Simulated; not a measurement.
Exchange energies: the exact (Fock) value of the Kohn-Sham orbitals and density-functional approximations, in hartree. Species: Xe [Xe]; Mc [Rn] 5f14 6d10 7s2 7p3; As4+ [Ar] 3d10 4s1. Method: non-relativistic Kohn-Sham, r2SCAN, spin-polarised, spherical densities, point nucleus; meta-GGA in the generalised Kohn-Sham scheme; computed with a radial shooting solver on a logarithmic mesh with Libxc functionals. Every spin shell is full or empty, so the densities are truly spherical. Functionals are evaluated on that one density, not self-consistently.

| functional | Xe | Mc | As4+ |
|---|---|---|---|
| exact | -179.064 | -620.501 | -80.2423 |
| LDA | -170.57 | -600.23 | -75.643 |
| PBE | -178.25 | -618.22 | -79.952 |
| revPBE | -178.48 | -618.60 | -80.129 |
| PW91 | -179.00 | -620.42 | -80.298 |
| OPTX | -181.33 | -634.50 | -80.964 |
| WC | -177.52 | -616.93 | -79.466 |
| AM05 | -171.12 | -601.09 | -76.062 |
| B86b | -178.99 | -620.04 | -80.348 |
| G96 | -179.64 | -623.20 | -80.551 |
| revTPSS | -177.35 | -614.86 | -79.668 |
| SCAN | -179.31 | -620.02 | -80.464 |
| r2SCAN | -178.83 | -618.71 | -80.264 |
| MS2 | -177.94 | -616.03 | -79.958 |
| MVS | -179.17 | -620.48 | -80.306 |

Run times: 3 timed runs behind this took 0.26 to 0.52 s of wall time each, on one thread (processor not recorded).
